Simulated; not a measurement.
**A barrier at the coupled-cluster level**

Start structure (SiH4F4, singlet), relaxed at PBE0-D4/def2-TZVP:

```xyz
9
angstrom
Si -1.2461 0.2526 -0.4020
H -1.3666 1.0970 0.7922
F -0.4253 -1.0846 -0.0074
F -2.6943 -0.2771 -0.7787
H -0.6448 0.8312 -1.6093
H 1.8172 0.4935 0.4913
F 1.3165 1.2513 0.2577
H 1.1839 -1.3996 0.5101
F 2.0593 -1.1643 0.7463
```

The step: SiH₂F₂ ([F][SiH2][F]) + HF + HF → SiHF₃ ([F][SiH]([F])[F]) + HF + H₂; bonds formed: Si1–F7, H2–H8, H6–F9; bonds broken: Si1–H2, H6–F7, H8–F9. Basis: def2-TZVPP and def2-QZVPP; cores frozen in the correlated methods. Extrapolation: Hartree–Fock as exp(−7.88 √X), correlation as X^−2.97. Energies below are by CCSD(T) at an estimated basis limit (MP2 extrapolated from triple and quadruple zeta, plus CCSD(T) − MP2 in triple zeta).

Q: What are the electronic barrier and the energy of the step, from the start structure to the end structure? (Judge from chemistry; the value comes from the calculation.)

A: The calculation gives: Barrier 142.6 kJ/mol; step energy -102.8 kJ/mol (downhill); reverse barrier, their difference, 245.4 kJ/mol. Barrier and step energy count from the start structure, the reverse barrier from the end structure.

The saddle point: One imaginary mode of 1053i cm⁻¹.
| pair | start (Å) | saddle (Å) | end (Å) |
| --- | --- | --- | --- |
| Si1–F7 | 2.83 | 1.84 | 1.59 |
| H2–H8 | 3.58 | 0.96 | 0.75 |
| H6–F9 | 1.69 | 1.10 | 0.92 |
| Si1–H2 | 1.47 | 1.64 | 3.50 |
| H6–F7 | 0.94 | 1.19 | 1.88 |
| H8–F9 | 0.94 | 1.19 | 2.66 |

Zero-point energy (harmonic, PBE0-D4): ZPE is 125.2 kJ/mol at the start and 116.6 kJ/mol at the saddle, so the barrier goes from 142.6 to 134.0 kJ/mol.

T1 diagnostic: at most 0.013.

Labels in which every atom is bracketed show which atoms are joined, not bond orders.

For scale, one of the runs: CCSD(T)/def2-TZVPP, 222 basis functions, launched by `dft run in.yaml --threads 4 --pin off --events-out ev --progress --plain --max-ram 9574MiB`. Hardware: 4 CPU threads of an Arm Neoverse V2, shared host. Wall time 100 s; peak host memory 3.9 GiB.
